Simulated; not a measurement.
`N[SiH](N)O` + `CCO[SiH2]N` → `N[SiH2]O[SiH](N)O` + `CCN`  (formal exchange of groups at the Si–N bond)

Isolated molecules relaxed with PBE0-D4/def2-TZVP; ΔE leaves out vibrations. CBS: MP2 limit from def2 TZ/QZ plus the TZ coupled-cluster correction, frozen cores. DFT in def2-TZVPP. B3LYP here is the variant with VWN-RPA as its local correlation; programs differ in this. Each species was taken in one conformer, which may not be the lowest.

```csv
level,ΔE (kJ/mol),difference from CCSD(T)/CBS
PBE-D4,-69.6,4.3
r2SCAN-D4,-73.4,0.5
PBE0-D4,-72.6,1.3
B3LYP-D4,-72.4,1.5
ωB97X-V,-71.8,2.1
ωB97M-V,-72.7,1.2
B2PLYP,-69.6,4.3
PBE,-65.2,8.7
r2SCAN,-72.3,1.6
PBE0,-68.7,5.2
B3LYP,-65.3,8.6
HF/def2-TZVPP,-70.4,3.5
MP2/def2-TZVPP,-75.6,-1.7
SCS-MP2/def2-TZVPP,-74.1,-0.2
CCSD/def2-TZVPP,-74.5,-0.6
CCSD(T)/def2-TZVPP,-75.2,-1.3
HF/def2-QZVPP,-70.3,3.6
MP2/def2-QZVPP,-74.8,-0.9
SCS-MP2/def2-QZVPP,-73.3,0.6
HF/CBS(def2),-70.3,3.6
MP2/CBS(def2),-74.2,-0.3
CCSD/CBS(def2),-73.2,0.7
CCSD(T)/CBS,-73.9,0
```

Largest T1 diagnostic among the species: 0.011.

In def2-TZVPP, CCSD(T) changes the Hartree–Fock value by −4.8 kJ/mol (the triples alone add −0.7 kJ/mol) and MP2 changes it by −5.2 kJ/mol. From PBE to PBE0 (25 % exact exchange), in def2-TZVPP and without D4, ΔE moves by −3.4 kJ/mol. The D4 term adds −7.1 kJ/mol with B3LYP and −3.9 kJ/mol with PBE0; it sums over pairs of atoms, weighted by their polarisabilities, and B3LYP, whose exchange is more repulsive, gets the larger term.

CCSD(T)/CBS has its own doubt, a few kJ/mol and more with outer-core shells, so smaller differences from it don't rank the levels.

Wall-clock times of runs on species here (10 to 14 atoms): PBE0-D4/def2-TZVPP single point (4 runs), 1.2 to 4 s each on 2 to 4 threads, plus one NVIDIA H100 GPU for one of the runs; PBE0-D4/def2-TZVP vibrational analysis (2 runs), 47 s to 2.7 min each on 2 threads. They ran on AMD EPYC 7R13 or Arm Neoverse V1 (where recorded). Some hosts and some GPUs were shared, so the times are rough. The program was a development build.
